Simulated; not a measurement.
The numbers below are computed, except where a source is named.
Species: Og. Configuration: [Rn] 5f14 6d10 7s2 7p6 (a chosen configuration; the ground configuration is not known).

Level of theory: Dirac Kohn-Sham, revPBE, spin-unpolarised, spherical densities, point nucleus (a radial shooting solver on a logarithmic mesh with Libxc functionals).

Energy parts (Ry):
total: -110400.1255
kinetic: 177650.1951
electron-nucleus: -324714.1250
Hartree: 38253.5232
exchange-correlation: -1589.7188

Orbitals (lengths in bohr, moments of r in powers of bohr):
orbital	occ.	eigenvalue (Ry)	<r>	<r^2>	small-component weight
1s1/2	2	-16527.72	0.008648	0.0001120	2.43e-01
2s1/2	2	-3458.055	0.03558	0.001580	6.08e-02
2p1/2	2	-3348.098	0.02723	0.0009979	6.09e-02
2p3/2	4	-2248.522	0.04196	0.002156	4.34e-02
3s1/2	2	-937.6512	0.09574	0.01069	2.13e-02
3p1/2	2	-890.6698	0.08837	0.009313	2.12e-02
3p3/2	4	-621.7364	0.1147	0.01537	1.60e-02
3d3/2	4	-560.5743	0.09744	0.01117	1.59e-02
3d5/2	6	-518.7624	0.1042	0.01266	1.50e-02
4s1/2	2	-275.9617	0.2060	0.04822	8.41e-03
4p1/2	2	-253.9916	0.2020	0.04677	8.28e-03
4p3/2	4	-175.9601	0.2493	0.07071	6.28e-03
4d3/2	4	-145.8250	0.2401	0.06645	6.03e-03
4d5/2	6	-134.2426	0.2519	0.07294	5.66e-03
4f5/2	6	-94.87924	0.2307	0.06129	5.30e-03
4f7/2	8	-91.41349	0.2362	0.06409	5.14e-03
5s1/2	2	-76.33270	0.4045	0.1833	3.29e-03
5p1/2	2	-66.53464	0.4103	0.1896	3.15e-03
5p3/2	4	-43.32057	0.5001	0.2807	2.33e-03
5d3/2	4	-30.26408	0.5224	0.3090	2.08e-03
5d5/2	6	-27.17544	0.5470	0.3386	1.93e-03
6s1/2	2	-16.36053	0.7990	0.7105	1.08e-03
6p1/2	2	-12.62102	0.8432	0.7938	9.70e-04
5f5/2	6	-11.50359	0.6066	0.4242	1.51e-03
5f7/2	8	-10.78578	0.6206	0.4440	1.45e-03
6p3/2	4	-7.07138	1.057	1.246	6.39e-04
6d3/2	4	-2.85922	1.264	1.808	4.44e-04
6d5/2	6	-2.35085	1.346	2.052	3.93e-04
7s1/2	2	-2.03860	1.788	3.574	2.32e-04
7p1/2	2	-1.07893	2.084	4.909	1.67e-04
7p3/2	4	-0.39685	2.981	10.20	7.63e-05

The highest occupied level is 7p3/2 at -5.399 eV. Summed over all electrons, <r^2> = 98.82 bohr^2, which gives a Langevin (diamagnetic) susceptibility term of -78.3 x 10^-6 cm^3/mol.

Cost: the calculation behind this took 0.25 s (wall time) on one thread (processor not recorded).
